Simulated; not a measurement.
`O[CH2][SnH]([F])[Cl]` + `COCOC` → `C[O][SnH]([F])[Cl]` + `COCCO`  (formal exchange of groups at the Sn–C bond)

Gas-phase electronic energies from the program, PBE0-D4/def2-TZVP geometries. CCSD(T)/CBS is the MP2 limit (def2-TZVPP, def2-QZVPP) plus CCSD(T) − MP2 in def2-TZVPP, frozen cores. Functionals use def2-TZVPP. Elements past krypton have def2 core potentials. For Sn outer-core shells are correlated without core-valence functions, which leaves a few kJ/mol of doubt a bond. One conformer a species, not always the lowest.

`O[CH2][SnH]([F])[Cl]`:

Z-matrix (Å, degrees):
```
C
Sn 1 2.144
O 1 1.410 2 106.4
H 1 1.095 2 107.7 3 121.5
H 1 1.096 2 107.2 3 -121.2
Cl 2 2.321 1 109.3 3 -118.5
F 2 1.920 1 105.8 3 130.3
H 2 1.696 1 121.2 3 9.6
H 3 0.961 1 109.0 2 179.6
```

`COCOC`:

Cartesian coordinates in Å:
```
C -0.884 -1.202 1.124
O -0.657 -0.967 -0.246
C -0.738 0.378 -0.593
O 0.281 1.160 -0.056
C 1.550 0.861 -0.589
H -0.842 -2.280 1.277
H -1.874 -0.836 1.427
H -0.127 -0.718 1.749
H -1.671 0.822 -0.224
H -0.710 0.400 -1.690
H 2.260 1.553 -0.138
H 1.560 0.997 -1.679
H 1.853 -0.167 -0.363
```

`C[O][SnH]([F])[Cl]`:

Z-matrix (Å, degrees):
```
C
O 1 1.416
H 1 1.096 2 112.1
H 1 1.092 2 107.3 3 -118.8
H 1 1.095 2 111.8 3 122.4
Sn 2 1.931 1 121.3 3 -56.3
Cl 6 2.305 2 108.8 1 50.1
F 6 1.910 2 106.4 1 -61.6
H 6 1.686 2 111.9 1 178.0
```

`COCCO`:

```xyz
13

C    -0.369    0.959   -1.669
O     0.216    0.682   -0.427
C    -0.463   -0.321    0.288
C     0.339   -0.611    1.530
O     1.631   -1.073    1.219
H     0.227    1.735   -2.150
H    -1.399    1.323   -1.555
H    -0.385    0.069   -2.313
H    -0.546   -1.231   -0.326
H    -1.479    0.010    0.554
H    -0.154   -1.393    2.111
H     0.382    0.296    2.150
H     2.000   -0.446    0.589
```

Q: Is it downhill or uphill in electronic energy at CCSD(T)/CBS, and by how much? (An estimate is asked.)

A: the program gave: Downhill: ΔE = -71.3 kJ/mol.

Q: What do these levels give: PBE0-D4, ωB97X-V, ωB97M-V, B2PLYP, PBE0, MP2/def2-TZVPP, SCS-MP2/def2-TZVPP, CCSD(T)/def2-TZVPP, HF/def2-QZVPP, MP2/def2-QZVPP, HF/CBS(def2), MP2/CBS(def2)? (Best estimate.)

A: Computed: PBE0-D4 -60.7, ωB97X-V -65.4, ωB97M-V -64.0, B2PLYP -67.7, PBE0 -60.5, MP2/def2-TZVPP -69.9, SCS-MP2/def2-TZVPP -70.2, CCSD(T)/def2-TZVPP -66.3, HF/def2-QZVPP -72.5, MP2/def2-QZVPP -73.6, HF/CBS(def2) -72.8, MP2/CBS(def2) -74.8 kJ/mol.

Largest T1 diagnostic among the species: 0.014.

Wall times of runs on species here (9 to 13 atoms): PBE0-D4/def2-TZVPP single point (4 runs), 2.2 to 4.1 s each on 2 to 4 threads; B97M-V/def2-TZVPP single point (2 runs), 6.5 to 7.5 s each on 4 threads; wB97M-V/def2-TZVPP single point (4 runs), 9 to 15 s each on 2 to 4 threads; MP2/def2-QZVPP single point (4 runs), 15 to 23 s each on 2 to 4 threads, plus one NVIDIA H100 GPU for one of the runs; PBE0-D4/def2-TZVP vibrational analysis (2 runs), 2 to 2.2 min each on 4 threads; CCSD(T)/def2-TZVPP single point (4 runs), 14 s to 3.9 min each on 2 to 4 threads, plus one NVIDIA H100 GPU for one of the runs. They ran on various AMD EPYC and Arm Neoverse processors (where recorded). Some hosts and some GPUs were shared with other jobs. The program was a development build.
